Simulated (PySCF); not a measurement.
Rf⁵⁸⁺: ionisation energy

Rf⁵⁸⁺ [Kr] 4d10 → Rf⁵⁹⁺ [Kr] 4d9 [4d3/2^4 4d5/2^5, M_J = 5/2], as a difference of total energies. All numbers are calculated (PySCF 2.14, the two-component X2C-1e Hamiltonian, in an uncontracted even-tempered set (16 s from 9.9 bohr⁻², ratio 2.8; 14 p from 13 bohr⁻², ratio 2.8; 9 d from 13 bohr⁻², ratio 2.8; 3 f from 55 bohr⁻², ratio 3)). Correlated levels: [Ar] 3d10 frozen; the 88 highest virtual spinors dropped. "Screened" scales the spin-orbit matrix elements by Boettger's factors to mimic the two-electron term; Breit and QED terms are absent.

```tsv
method	ionisation energy (eV)
GHF (spin-free)	3901.2
GMP2 (spin-free)	3901.7
GHF (screened spin-orbit)	3856.2
GMP2 (screened spin-orbit)	3856.7
```

Breit and QED terms and the two-electron picture change are absent.

The spin-free rows lack the spin-orbit shift.

For comparison: 3857 ± 6 eV (theoretical estimate listed by NIST; NIST Atomic Spectra Database, ionization energies).
